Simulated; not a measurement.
Results of a calculation; reference values are marked as such.
Fm, configuration [Xe] 4f14 5d10 5f13 6s1 6p6 7s2 (not the ground configuration). Level of theory: scalar-relativistic Kohn-Sham, LDA (Slater exchange, Perdew-Zunger correlation), spin-polarised, spherical densities, finite nucleus; open shells are filled with parallel spins first (spin-orbit coupling, left out, can overturn this in heavy ions); Fermi nuclear charge, rms radius 5.89 fm (estimated from 0.836 A^(1/3) + 0.57 fm) (a radial shooting solver on a logarithmic mesh with Libxc functionals).

Local quantities along the radius. ELF = 1/(1 + alpha^2) is the electron localisation function; alpha = (tau - tau_W)/tau_unif compares the Pauli kinetic energy density with that of the uniform gas (summed over spins). tau is taken from the large components.

```
   r/bohr * ELF (the largest magnitude, 1, reaches the edge; | marks zero)
0.0008282 |                                                      *
0.0009797 |                                                      *
 0.001159 |                                                      *
 0.001371 |                                                      *
 0.001635 |                                                      *
 0.001934 |                                                      *
 0.002288 |                                                      *
 0.002706 |                                                      *
 0.003201 |                                                      *
 0.003787 |                                                      *
  0.00448 |                                                      *
 0.005299 |                                                     *
 0.006268 |                                                    *
 0.007415 |                                                  *
 0.008772 |                                              *
  0.01038 |                                      *
  0.01237 |                           *
  0.01464 |                    *
  0.01731 |                 *
  0.02048 |                     *
  0.02423 |                            *
  0.02866 |                                    *
   0.0339 |                                        *
  0.04011 |                                       *
  0.04744 |                                 *
  0.05612 |                       *
  0.06639 |                  *
  0.07853 |                       *
   0.0929 |                                *
   0.1108 |                                      *
    0.131 |                                  *
    0.155 |                      *
   0.1834 |                 *
   0.2169 |                          *
   0.2566 |                                     *
   0.3035 |                                     *
   0.3591 |                            *
   0.4248 |                *
   0.5025 |                   *
   0.5944 |                                *
   0.7031 |                                  *
   0.8318 |                             *
   0.9918 |                       *
    1.173 |                      *
    1.388 |                        *
    1.642 |                        *
    1.942 |                   *
    2.297 |            *
    2.718 |       *
    3.215 |         *
    3.803 |                   *
    4.499 |                                  *
    5.322 |                                            *
    6.295 |                                                *
    7.507 |                                               *
     8.88 |                                         *
     10.5 |                          *
    12.43 |      *
```

On this mesh the ELF has minima near r = 0.017, 0.066, 0.18, 0.42, 1.2, 2.7 bohr, which separate the shells, and maxima near 0.034 (0.74), 0.11 (0.70), 0.30 (0.70), 0.70 (0.64), 1.4 (0.45), 6.3 (0.88).

Time and hardware: the calculation behind this took 0.5 s of wall time on one thread of Arm Neoverse N1. The host was shared with other jobs.
